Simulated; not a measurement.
```yaml
crystal:
  periodic: [false, false, false]
  atoms:
    - {symbol: C, position_ang: [-0.286550, -0.949829, 1.268998]}
    - {symbol: C, position_ang: [0.705656, -0.564449, 0.171533]}
    - {symbol: Si, position_ang: [0.204406, 0.911159, -0.802270]}
    - {symbol: O, position_ang: [-1.216645, 0.632001, -1.532470]}
    - {symbol: F, position_ang: [1.309284, 1.290281, -1.881042]}
    - {symbol: F, position_ang: [0.085843, 2.200340, 0.123321]}
    - {symbol: H, position_ang: [0.057829, -1.828105, 1.818898]}
    - {symbol: H, position_ang: [-1.268103, -1.181869, 0.851025]}
    - {symbol: H, position_ang: [-0.418276, -0.139555, 1.989450]}
    - {symbol: H, position_ang: [1.693967, -0.359665, 0.596933]}
    - {symbol: H, position_ang: [0.845555, -1.393332, -0.530530]}
    - {symbol: H, position_ang: [-1.635965, 1.328021, -2.039946]}
basis:
  gaussian: {orbitals: cc-pVTZ, final_grid: {core_spheres: 1, valence_spheres: 1, degree: 1}}
magnetization: {spin_polarized: true, initial_magnetization: 2}
hamiltonian: {xc: {name: wB97M-V}}
```

```sh
$ dft run in.yaml --threads 4 --pin off --events-out ev --progress --plain --max-ram 10444MiB
```

It prints (some lines left out):

```
Functional definition: wB97M-V
1431 factors; their error is unknown
337 factors; integrals over basis functions are off by at most 8.3e-6 eV
mean field evaluation 1: about -17520.1172 eV, gradient 4.6e1 eV
mean field evaluation 2: about -17519.9016 eV, gradient 5.1e1 eV
mean field evaluation 4: about -17527.3200 eV, gradient 2.1e0 eV
mean field evaluation 8: about -17527.4480 eV, gradient 3.3e-1 eV
mean field evaluation 16: about -17587.2933 eV, gradient 1.8e0 eV
a density is far from that of the atoms, so the factors are made again for it
1823 factors; integrals over basis functions are off by at most 9.6e-4 eV
337 factors; integrals over basis functions are off by at most 7.6e-6 eV
mean field -17595.91029580 eV, -646.6377764344 hartree, gradient 2.2e-5 eV, S^2 2.013258; 0 other end points of the search recorded, 0 dependent functions left out
reference -17595.91043662 eV, -646.6377816094 hartree; 30, 28 occupied and 238, 240 virtual orbitals, 1823 factors
Total energy: -17595.91043662 eV, -646.6377816094 hartree
```

In this input the integration grid is far too coarse. Self-consistency was reached. The result belongs to that input, not to the molecule as meant.
